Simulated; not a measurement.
Two members of one family (Series AlCl2X), computed with an electronic-structure code in the gas phase. The two geometries come from different levels. Binding counts from free atoms in the multiplicity of their measured ground term, without zero-point energy. A dash marks a value that wasn't run or was left out as unsound. The structures are stationary points that may keep the symmetry of their start.

First: AlCl2(CCH) (singlet, charge 0, PBE0-D4/def2-SVP geometry).

```xyz
6

Al   -0.2546    1.1280    0.1975
Cl   -2.0853    1.9289   -0.3970
Cl    1.1131    2.3789    1.1526
C     0.1551   -0.6845   -0.1210
C     0.4192   -1.8580   -0.3259
H     0.6526   -2.8932   -0.5063
```

```json
{"level": "PBE-D4/def2-SVP", "HOMO (eV)": "-7.28", "LUMO (eV)": "-2.38", "gap (eV)": "4.90", "vertical IE (eV)": "–", "vertical triplet (eV)": "–", "binding per atom (eV)": "4.35"}
{"level": "PBE-D4/def2-TZVP", "HOMO (eV)": "-7.41", "LUMO (eV)": "-2.52", "gap (eV)": "4.89", "vertical IE (eV)": "10.25", "vertical triplet (eV)": "4.61", "binding per atom (eV)": "4.32"}
{"level": "BLYP-D4/def2-TZVP", "HOMO (eV)": "-7.21", "LUMO (eV)": "-2.37", "gap (eV)": "4.84", "vertical IE (eV)": "–", "vertical triplet (eV)": "–", "binding per atom (eV)": "4.17"}
{"level": "r2SCAN-D4/def2-TZVP", "HOMO (eV)": "-7.67", "LUMO (eV)": "-2.27", "gap (eV)": "5.39", "vertical IE (eV)": "10.42", "vertical triplet (eV)": "4.43", "binding per atom (eV)": "4.26"}
{"level": "PBE0-D4/def2-TZVP", "HOMO (eV)": "-8.65", "LUMO (eV)": "-1.72", "gap (eV)": "6.93", "vertical IE (eV)": "10.71", "vertical triplet (eV)": "4.52", "binding per atom (eV)": "4.23"}
```

Second: AlCl2(NCS) (singlet, charge 0, PBE-D4/def2-SVP geometry).

```tsv
atom	x (Å)	y (Å)	z (Å)
Al1	0.1793	0.2092	1.1788
Cl2	-1.4562	0.2411	2.4803
Cl3	2.1180	0.5338	1.8869
N4	-0.0830	-0.0974	-0.5480
C5	-0.2620	-0.3068	-1.7296
S6	-0.4961	-0.5799	-3.2684
```

What does the change do? Estimate second minus first.


| level | Δ HOMO (eV) | Δ LUMO (eV) | Δ gap (eV) | Δ vertical IE (eV) | Δ vertical triplet (eV) | Δ binding per atom (eV) |
| --- | --- | --- | --- | --- | --- | --- |
| PBE-D4/def2-SVP | 0.74 | -0.07 | -0.81 | – | – | 0.09 |
| PBE-D4/def2-TZVP | 0.75 | -0.09 | -0.84 | -0.70 | -0.61 | 0.08 |
| BLYP-D4/def2-TZVP | 0.75 | -0.09 | -0.84 | – | – | 0.06 |
| r2SCAN-D4/def2-TZVP | 0.74 | -0.11 | -0.84 | – | -0.38 | 0.02 |
| PBE0-D4/def2-TZVP | 0.86 | -0.13 | -0.98 | -0.87 | -0.47 | 0.01 |

Wall time of the runs with 6 atoms in the input: PBE-D4/def2-SVP single point (2 runs), 0.6 to 1.1 s each on 2 to 4 threads; BLYP-D4/def2-TZVP single point (3 runs), 1.6 to 6 s each on 2 to 4 threads; PBE-D4/def2-TZVP single point (6 runs), 1.2 to 11 s each on 2 to 4 threads; PBE0-D4/def2-SVP relaxation, 5.5 s on 4 threads; PBE-D4/def2-SVP relaxation, 6.5 s on 2 threads; PBE0-D4/def2-TZVP single point (6 runs), 2.4 to 28 s each on 2 to 4 threads; r2SCAN-D4/def2-TZVP single point (5 runs), 3.2 to 22 s each on 2 to 4 threads. They ran on AMD EPYC 7R13 or Arm Neoverse V2. This isn't a like-for-like benchmark. The hosts were shared with other jobs. The program was a development build.
